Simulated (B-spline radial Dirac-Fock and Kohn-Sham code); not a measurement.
## Form factor and incoherent scattering function of Fr²⁰⁺

System: Fr²⁰⁺, [Kr] 4d10 4f14 5s2 5p5.

Method: relativistic Hartree-Fock (Dirac-Fock) wave functions, averaged over the configuration. Computed with a radial atomic solver. f₀ is the Fourier transform of the spherical electron density, S the Waller-Hartree incoherent function, and s = sin θ/λ. The electron scattering factor follows from the Mott-Bethe formula f_e = 0.023934 Å⁻¹·(Z − f₀)/s².

```csv
s (Å⁻¹),f₀,S,f_e (Å)
0,67.000,0.000,–
0.04,66.878,0.109,301.003
0.05,66.809,0.169,193.298
0.06,66.726,0.243,134.790
0.07,66.627,0.330,99.511
0.09,66.386,0.541,60.911
0.11,66.087,0.800,41.366
0.14,65.534,1.273,26.213
0.17,64.861,1.837,18.335
0.21,63.791,2.707,12.596
0.25,62.543,3.686,9.365
0.31,60.393,5.293,6.626
0.38,57.564,7.281,4.879
0.47,53.630,9.876,3.616
0.57,49.152,12.701,2.788
0.7,43.576,16.186,2.121
0.86,37.496,20.079,1.602
1.06,31.269,24.280,1.187
1.3,25.538,28.598,0.870
1.6,20.473,33.330,0.622
1.96,16.690,38.338,0.438
2.4,14.007,43.498,0.303
2.95,11.615,48.286,0.207
```

f₀ starts at the number of electrons, 67, and has fallen to half at s ≈ 0.99 Å⁻¹. The sum of ⟨r²⟩ over the electrons is 10.38 bohr². For an ion f_e diverges as s goes to zero, because of the net charge.
